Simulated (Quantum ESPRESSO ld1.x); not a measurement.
A nucleus of charge 90.5 with 88 electrons, 88 electrons, occupied as [Rn] 5f1 6d1.

Method: non-relativistic Kohn-Sham, PBEsol, spin-unpolarised, spherical densities, point nucleus; relativity is left out, which matters for an element this heavy; computed with ld1.x of Quantum ESPRESSO 7.5.

Energy parts (eV):
part                      energy
total                  -671580.3
kinetic                 671430.6
electron-nucleus      -1591717.1
Hartree                 260078.0
exchange-correlation    -11371.8

Orbitals (lengths in bohr, moments of r in powers of bohr; <r^-3> diverges for s and p1/2):
[
 {"orbital": "1s", "occ.": "2", "eigenvalue (eV)": "-97065.9", "<r^-3>": "-", "<r>": "0.01671"},
 {"orbital": "2s", "occ.": "2", "eigenvalue (eV)": "-16785.6", "<r^-3>": "-", "<r>": "0.07000"},
 {"orbital": "2p", "occ.": "6", "eigenvalue (eV)": "-16231.1", "<r^-3>": "26710", "<r>": "0.05904"},
 {"orbital": "3s", "occ.": "2", "eigenvalue (eV)": "-4215.49", "<r^-3>": "-", "<r>": "0.1746"},
 {"orbital": "3p", "occ.": "6", "eigenvalue (eV)": "-3945.24", "<r^-3>": "6021", "<r>": "0.1656"},
 {"orbital": "3d", "occ.": "10", "eigenvalue (eV)": "-3439.98", "<r^-3>": "1093", "<r>": "0.1436"},
 {"orbital": "4s", "occ.": "2", "eigenvalue (eV)": "-1063.48", "<r^-3>": "-", "<r>": "0.3739"},
 {"orbital": "4p", "occ.": "6", "eigenvalue (eV)": "-939.714", "<r^-3>": "1537", "<r>": "0.3737"},
 {"orbital": "4d", "occ.": "10", "eigenvalue (eV)": "-709.178", "<r^-3>": "255.1", "<r>": "0.3708"},
 {"orbital": "4f", "occ.": "14", "eigenvalue (eV)": "-390.728", "<r^-3>": "64.58", "<r>": "0.3599"},
 {"orbital": "5s", "occ.": "2", "eigenvalue (eV)": "-244.799", "<r^-3>": "-", "<r>": "0.7779"},
 {"orbital": "5p", "occ.": "6", "eigenvalue (eV)": "-197.666", "<r^-3>": "357.8", "<r>": "0.8131"},
 {"orbital": "5d", "occ.": "10", "eigenvalue (eV)": "-115.837", "<r^-3>": "48.79", "<r>": "0.9108"},
 {"orbital": "5f", "occ.": "1", "eigenvalue (eV)": "-26.1503", "<r^-3>": "5.939", "<r>": "1.352"},
 {"orbital": "6s", "occ.": "2", "eigenvalue (eV)": "-52.0852", "<r^-3>": "-", "<r>": "1.714"},
 {"orbital": "6p", "occ.": "6", "eigenvalue (eV)": "-38.6942", "<r^-3>": "60.99", "<r>": "1.908"},
 {"orbital": "6d", "occ.": "1", "eigenvalue (eV)": "-19.3890", "<r^-3>": "5.430", "<r>": "2.564"}
]

The highest occupied level is 6d at -19.389 eV. Summed over all electrons, <r^2> = 61.27 bohr^2, which gives a Langevin (diamagnetic) susceptibility term of -48.5 x 10^-6 cm^3/mol. The density falls to 0.001 e/bohr^3 at r = 3.96 bohr.

Run time: the run behind this took 0.7 s (wall time) on one thread (processor not recorded).
